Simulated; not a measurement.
Reaction (redistribution): `[GeH3][SbH2]` + `OB(O)CF` → `O[B](O)[SbH2]` + `F[CH2][GeH3]`

Calculated with an electronic-structure code (gas phase, PBE0-D4/def2-TZVP geometries, no zero-point term in ΔE). CCSD(T)/CBS is the MP2 limit (def2-TZVPP, def2-QZVPP) plus CCSD(T) − MP2 in def2-TZVPP, frozen cores. DFT in def2-TZVPP. Elements past krypton have def2 core potentials. For Ge, Sb outer-core shells are correlated without core-valence functions, which leaves a few kJ/mol of doubt a bond. Scalar relativity is left out up to krypton. One conformer a species, not always the lowest.

| species | r2SCANh-D4 energy (Eh) |
| --- | --- |
| `[GeH3][SbH2]` | -2320.31549 |
| `OB(O)CF` | -315.72336 |
| `O[B](O)[SbH2]` | -418.10559 |
| `F[CH2][GeH3]` | -2217.90238 |

Q: Work out ΔE.

A: ΔE = (-418.10559) + (-2217.90238) − (-2320.31549) − (-315.72336) = 0.03088 Eh = +81.1 kJ/mol. CCSD(T)/CBS gives +74.0 kJ/mol.

Largest T1 diagnostic among the species: 0.014.

At CCSD(T), def2-SVP lies +10.4 kJ/mol from the extrapolated value and def2-TZVPP −1.6 kJ/mol. In def2-TZVPP, CCSD(T) changes the Hartree–Fock value by −15.2 kJ/mol (the triples alone add −2.5 kJ/mol) and MP2 changes it by −15.3 kJ/mol.

Wall times of runs on species here (7 to 9 atoms): PBE0-D4/def2-TZVPP single point (4 runs), 2.3 to 3.4 s each; PBE0-D4/def2-TZVP vibrational analysis (4 runs), 70 s to 2.3 min each. They ran on 2 threads of Arm Neoverse V1 or Arm Neoverse V2. The hosts were shared, so the times are rough. The program was a development build.
